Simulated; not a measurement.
Basis sets compared for CoH(CO)4 (C4HCoO4). Charge 0, multiplicity 1. Geometry r2SCAN-D4/def2-SVP. The program on 4 threads of Arm Neoverse V2 on a shared host; times are rough, and most runs start from earlier orbitals.

```xyz
10

Co   -0.0238   -0.0620   -0.0096
H    -0.5461   -1.4237   -0.2208
C     0.6098    1.5885    0.2458
O     1.0161    2.6468    0.4095
C    -1.7082    0.3230   -0.4201
O    -2.8075    0.5086   -0.6918
C     1.0350   -0.5881   -1.3347
O     1.6884   -0.9845   -2.1907
C     0.2821   -0.7532    1.5974
O     0.4542   -1.2552    2.6148
```

Binding counts from free atoms (Co quartet, H doublet, C triplet, O triplet) in the same basis, without a counterpoise term.

```csv
level,functions,energy (Eh),HOMO (eV),LUMO (eV),binding per atom (eV),wall time
PBE-D4/def2-SVP,148,-1835.5882,-6.32,-2.23,5.89,1.6 s
PBE-D4/def2-TZVP,299,-1836.3144,-6.53,-2.47,5.74,3.9 s
r2SCAN-D4/def2-TZVP (with forces),299,-1836.7648,-6.73,-2.35,5.43,9 s
PBE0-D4/def2-SVP,148,-1835.4954,-7.57,-0.94,5.34,2.6 s
PBE0-D4/def2-TZVP,299,-1836.2183,-7.72,-1.09,5.25,8.5 s
```

Estimate the rows for PBE-D4/def2-TZVPD, r2SCAN-D4/def2-TZVPD, PBE0-D4/def2-TZVPD.


| level | functions | energy (Eh) | HOMO (eV) | LUMO (eV) | binding per atom (eV) | wall time |
| --- | --- | --- | --- | --- | --- | --- |
| PBE-D4/def2-TZVPD | 365 | -1836.3163 | -6.57 | -2.51 | 5.73 | 6.5 s |
| r2SCAN-D4/def2-TZVPD | 365 | -1836.7661 | -6.75 | -2.37 | 5.42 | 11 s |
| PBE0-D4/def2-TZVPD | 365 | -1836.2197 | -7.74 | -1.14 | 5.25 | 12 s |
